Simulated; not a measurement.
An input meant for MoO(NMe2)3 (C₆H₁₈MoN₃O) (charge 0, doublet; atoms displaced at random, 0.03 Å in each coordinate).

```yaml
crystal:
  periodic: [false, false, false]
  atoms:
    - {symbol: Mo, position_ang: [0.020021, -0.042073, 0.803198]}
    - {symbol: O, position_ang: [-0.019127, -0.329390, 2.558737]}
    - {symbol: N, position_ang: [1.867851, -0.062859, 0.093436]}
    - {symbol: C, position_ang: [2.167374, -0.340626, -1.246774]}
    - {symbol: C, position_ang: [3.024020, 0.315044, 0.912577]}
    - {symbol: H, position_ang: [2.579305, 0.575209, -1.797348]}
    - {symbol: H, position_ang: [1.307438, -0.708171, -1.816032]}
    - {symbol: H, position_ang: [2.886818, -1.129143, -1.382024]}
    - {symbol: H, position_ang: [2.680471, 0.504701, 1.941686]}
    - {symbol: H, position_ang: [3.798524, -0.491516, 0.866246]}
    - {symbol: H, position_ang: [3.424891, 1.182230, 0.525960]}
    - {symbol: N, position_ang: [-0.970663, 1.546649, 0.304908]}
    - {symbol: C, position_ang: [-1.499430, 1.788484, -1.058735]}
    - {symbol: C, position_ang: [-1.072561, 2.681605, 1.224258]}
    - {symbol: H, position_ang: [-2.657264, 1.997685, -0.917860]}
    - {symbol: H, position_ang: [-1.362899, 0.868419, -1.641913]}
    - {symbol: H, position_ang: [-1.064712, 2.638764, -1.498890]}
    - {symbol: H, position_ang: [-0.650649, 2.468348, 2.130197]}
    - {symbol: H, position_ang: [-0.648633, 3.584848, 0.788403]}
    - {symbol: H, position_ang: [-2.159420, 2.947964, 1.305934]}
    - {symbol: N, position_ang: [-0.858526, -1.472225, -0.133922]}
    - {symbol: C, position_ang: [-2.322955, -1.526078, -0.143866]}
    - {symbol: C, position_ang: [-0.205430, -2.775458, -0.306183]}
    - {symbol: H, position_ang: [-2.589548, -2.001889, -1.088465]}
    - {symbol: H, position_ang: [-2.795671, -0.637094, -0.030008]}
    - {symbol: H, position_ang: [-2.663619, -2.279421, 0.642447]}
    - {symbol: H, position_ang: [0.870820, -2.658625, -0.195861]}
    - {symbol: H, position_ang: [-0.485012, -3.501579, 0.456355]}
    - {symbol: H, position_ang: [-0.512665, -3.214656, -1.327799]}
basis:
  gaussian: {orbitals: def2-TZVP, fitting: {mean_field: def2-universal-jkfit}}
magnetization: {spin_polarized: true, initial_magnetization: 1}
hamiltonian: {xc: {name: HF}}
correlation: {method: mp2, frozen_orbitals: {Mo: 9}}
output: {forces: true}
```

```sh
$ dft run in.yaml --threads 2 --pin off --events-out ev --progress --plain --max-ram 32768MiB --backend cuda --devices 0, --max-vram 18GiB
```

Output, abridged:

```
Functional definition: HF
Error: "frozen_orbitals" has no count for O
```

Task: Something in this input is off. What?

Result: Frozen orbitals are typed for one element alone, and the program wants a count for each (the count typed has to fit that element's core, too). The program refused the input.

Run time: the calculation behind this (29 atoms in its input) lasted 1.1 s of wall time on one NVIDIA H100 GPU, with 2 threads of AMD EPYC 7R13. The host and GPU were shared with other jobs. The program was a development build.
